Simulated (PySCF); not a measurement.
Can point charges reproduce the dipole moment of `CC/C(=C/C(F)F)CN[SiH3]`?

Coordinates (GFN2-xTB, Å) and charges (e) from the PBE0/pcSseg-1 density (PySCF):

```csv
atom,x,y,z,Mulliken,IAO,Hirshfeld,ESP-fitted
C1,-2.590,-0.755,-0.682,-0.2693,-0.4123,-0.1146,-0.1754
C2,-1.232,-0.347,-1.259,-0.1490,-0.2557,-0.0650,+0.0396
C3,-0.462,0.482,-0.274,-0.2981,+0.0479,+0.0270,-0.1830
C4,-0.445,1.808,-0.350,-0.1652,-0.2316,-0.0862,-0.2086
C5,0.305,2.707,0.583,+0.5732,+0.4401,+0.1444,+0.3570
F6,1.654,2.501,0.511,-0.3135,-0.3162,-0.1064,-0.2044
F7,0.114,4.006,0.253,-0.3058,-0.3023,-0.1078,-0.2286
C8,0.326,-0.293,0.751,+0.0678,-0.1463,-0.0229,-0.0487
N9,1.584,-0.703,0.167,-0.6675,-0.6750,-0.2387,-0.6628
Si10,2.378,-2.173,0.564,+0.6165,+0.7499,+0.3461,+0.4809
H11,-2.466,-1.328,0.234,+0.1143,+0.1352,+0.0387,+0.0504
H12,-3.185,0.126,-0.458,+0.1152,+0.1420,+0.0377,+0.0554
H13,-3.133,-1.366,-1.399,+0.1211,+0.1455,+0.0448,+0.0538
H14,-1.391,0.216,-2.179,+0.1201,+0.1413,+0.0446,+0.0440
H15,-0.651,-1.241,-1.492,+0.1376,+0.1473,+0.0421,+0.0661
H16,-0.970,2.331,-1.136,+0.0960,+0.1582,+0.0457,+0.1690
H17,0.023,2.594,1.643,+0.0993,+0.1389,+0.0430,+0.0790
H18,0.479,0.304,1.662,+0.1214,+0.1203,+0.0316,+0.0947
H19,-0.220,-1.196,1.029,+0.1177,+0.1378,+0.0455,+0.1644
H20,2.147,0.096,-0.087,+0.2072,+0.2648,+0.1027,+0.3681
H21,3.519,-2.222,-0.343,-0.1060,-0.1239,-0.0753,-0.0936
H22,1.389,-3.226,0.313,-0.1147,-0.1417,-0.0838,-0.0956
H23,2.822,-2.294,1.962,-0.1182,-0.1642,-0.0929,-0.1216
```

Compute μ = Σ q r for each scheme (1 e·Å = 4.803 D) and compare with the dipole of the full density.

The full density gives (-1.58, -1.46, 0.33) D, 2.18 D in size; dipole vectors point from the negative to the positive end.

| scheme | μx | μy | μz | size (D) | share of the full size (%) | angle to the full dipole (°) |
| --- | --- | --- | --- | --- | --- | --- |
| Mulliken | -2.98 | -3.40 | 1.73 | 4.84 | 223 | 14 |
| IAO | -2.29 | -3.34 | 0.81 | 4.13 | 190 | 13 |
| Hirshfeld | -1.01 | -1.13 | 0.09 | 1.52 | 70 | 7 |
| ESP-fitted | -1.61 | -1.52 | 0.36 | 2.25 | 103 | 1 |

Which set comes closest?

Length of the difference vector: ESP-fitted 0.08 D, Hirshfeld 0.70 D, IAO 2.07 D, Mulliken 2.77 D. Closest: ESP-fitted. 

What is left for the Hirshfeld atoms' own dipoles?

The Hirshfeld atoms' densities add up to the full density, so μ = Σ q r + Σ (atomic dipoles). The atomic dipoles sum to (-1.58, -1.46, 0.33) − (-1.01, -1.13, 0.09) = (-0.57, -0.33, 0.24) D, 0.70 D in size.

With the origin at the mean of the coordinates, (0.000, 0.001, 0.000) Å, which are the largest single terms, by size, of the IAO dipole along the direction of the full one?

C1 -4.52, F6 +4.26, C5 -4.13, F7 +3.98, N9 +2.11 D; all 23 atoms together +4.03 D. The single terms depend on the origin, their sum doesn't.

Give the size of the full dipole in other units.

2.18 D = 0.856 au = 0.453 e·Å = 7.26 × 10⁻³⁰ C·m.

The structure is a single GFN2-xTB conformer in the gas phase; no vibrational or solvent corrections.

Shape of the structure used: `[CH3:1][CH2:2]/[C:3](=[CH:4]/[CH:5]([F:6])[F:7])[CH2:8][NH:9][SiH3:10]`: C1–C2–C3–C4 -98°, C3–C4–C5–F6 63°, C2–C3–C8–N9 82°, C3–C8–N9–Si10 -147°.

The PBE0/pcSseg-1 NMR shielding run behind this (23 atoms in its input) took 3 min of wall time on one thread of Intel Xeon at 2.5 GHz, with a peak memory of 1.1 GiB. The host was shared, so the time is rough.
